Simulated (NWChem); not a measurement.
# InNH4F2; SMILES of its parts N.[F][InH][F]

```xyz
8

In    -0.3724    -0.1904     0.0000
H     -1.2433    -1.6545     0.0000
F     -0.1633     0.9634    -1.5952
F     -0.1633     0.9634     1.5952
N      1.9365    -0.2520     0.0000
H      2.1490     0.3095     0.8274
H      2.5157    -1.0893     0.0000
H      2.1490     0.3095    -0.8274
```
Atoms are numbered in this order, from 1.

Computed with NWChem. STO-3G and 3-21G are far too small for this property and stand as cheap habits. The geometry was optimised at PBE0/def2-SVP. def2 effective core potentials on In; no spin-orbit coupling. Field at 589 nm.

```tsv
level	isotropic polarisability (bohr³)	anisotropy (bohr³)
B3LYP/STO-3G (all-electron, non-relativistic)	[?]	[?]
B3LYP/def2-SVP (core potentials)	37.8	9.1
B3LYP/def2-SVPD (core potentials)	47.9	8.6
```

### Question
Some entries are withheld; supply them.

### Answer

- B3LYP/STO-3G (all-electron, non-relativistic), isotropic polarisability (bohr³): 21.6
- B3LYP/STO-3G (all-electron, non-relativistic), anisotropy (bohr³): 1.7
